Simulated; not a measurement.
Consider the cleavage of the Si–B bond: `CNB(C)[SiH3]` + `C#C[SeH]` → `C#C[Se][SiH3]` + `CBNC`.

Calculated with an electronic-structure code (gas phase, PBE0-D4/def2-TZVP geometries, no zero-point term in ΔE). CCSD(T)/CBS adds triple-zeta CCSD(T) − MP2 to the extrapolated MP2 energy (def2 sets, frozen cores). Functionals use def2-TZVPP. For Se outer-core shells are correlated without core-valence functions, which leaves a few kJ/mol of doubt a bond. Scalar relativity is left out up to krypton. One conformer a species, not always the lowest.

CCSD(T)/CBS gives -0.87 eV.

Another level gave -0.84 eV. Which?
A. RPA@PBE/def2-TZVPP
B. HF/def2-TZVPP
C. CAM-B3LYP-D4/def2-TZVPP
D. BHLYP/def2-TZVPP

C. CAM-B3LYP-D4 -0.84, BHLYP -0.92, RPA@PBE/def2-TZVPP -0.79, HF/def2-TZVPP -1.00 eV.

What do rigid-rotor, harmonic-oscillator terms from PBE0-D4/def2-TZVP frequencies (298.15 K, 1 bar) make of the CCSD(T)/CBS value? (Estimate.)

The calculation gave: ΔZPE = +0.06 eV, ΔH = -0.83 eV, ΔS = -9 J/(mol·K), ΔG = -0.80 eV.

Largest T1 diagnostic among the species: 0.013.

At CCSD(T), def2-SVP lies +0.15 eV from the extrapolated value and def2-TZVPP +0.05 eV. From BLYP to BHLYP (50 % exact exchange), in def2-TZVPP and without D4, ΔE moves by −0.09 eV.

CCSD(T)/CBS has its own doubt, a few kJ/mol and more with outer-core shells, so smaller differences from it don't rank the levels.

Wall times of runs on species here (5 to 15 atoms): PBE0-D4/def2-TZVPP single point (4 runs), 1.5 to 4.2 s each; CCSD(T)/def2-SVP single point (4 runs), 1.8 to 9.5 s each; PBE0-D4/def2-TZVP relaxation (4 runs), 9 to 25 s each; PBE0-D4/def2-TZVP vibrational analysis (4 runs), 39 s to 4.3 min each. They ran on 2 to 4 threads of AMD EPYC 7B13 or Arm Neoverse V2 (where recorded). Some hosts were shared with other jobs. The program was a development build.
